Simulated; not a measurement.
Sb2+, configuration [Kr] 4d10 5s2 6p1 (not the ground configuration).

All-electron calculation, Dirac Kohn-Sham, LDA (Slater exchange, Perdew-Zunger correlation), spin-unpolarised, spherical densities, finite nucleus; open shells fill j = l - 1/2 first; Fermi nuclear charge, rms radius 4.6802 fm. Program: a radial shooting solver on a logarithmic mesh with Libxc functionals.

Energy parts (eV):
part                       energy
total                 -176232.448
kinetic                185910.517
electron-nucleus      -426943.059
Hartree                 69271.648
exchange-correlation    -4471.554

Orbitals (lengths in bohr, moments of r in powers of bohr; r(max) is where P^2 peaks):
| orbital | occ. | eigenvalue (eV) | <r> | r(max) |
|---|---|---|---|---|
| 1s1/2 | 2 | -30272.23 | 0.02845 | 0.01836 |
| 2s1/2 | 2 | -4626.403 | 0.1223 | 0.1039 |
| 2p1/2 | 2 | -4332.271 | 0.1033 | 0.07984 |
| 2p3/2 | 4 | -4080.805 | 0.1088 | 0.08446 |
| 3s1/2 | 2 | -925.6963 | 0.3308 | 0.3005 |
| 3p1/2 | 2 | -805.2217 | 0.3212 | 0.2866 |
| 3p3/2 | 4 | -758.8313 | 0.3326 | 0.2971 |
| 3d3/2 | 4 | -545.1814 | 0.3035 | 0.2423 |
| 3d5/2 | 6 | -535.5288 | 0.3071 | 0.2453 |
| 4s1/2 | 2 | -172.0526 | 0.7904 | 0.7224 |
| 4p1/2 | 2 | -131.2154 | 0.8315 | 0.7450 |
| 4p3/2 | 4 | -122.5262 | 0.8611 | 0.7699 |
| 4d3/2 | 4 | -57.7811 | 1.015 | 0.8407 |
| 4d5/2 | 6 | -56.5145 | 1.028 | 0.8500 |
| 5s1/2 | 2 | -33.7634 | 2.030 | 1.813 |
| 6p1/2 | 1 | -9.6435 | 5.266 | 5.043 |
| 6p3/2 | 0 | -9.4112 | 5.372 | 5.161 |

The highest occupied level is 6p1/2 at -9.643 eV. The density falls to 0.001 e/bohr^3 at r = 4.71 bohr. Summed over all electrons, <r^2> = 61.00 bohr^2, which gives a Langevin (diamagnetic) susceptibility term of -48.3 x 10^-6 cm^3/mol.

Run time: the run behind this needed 0.13 s of wall time on one thread (processor not recorded).
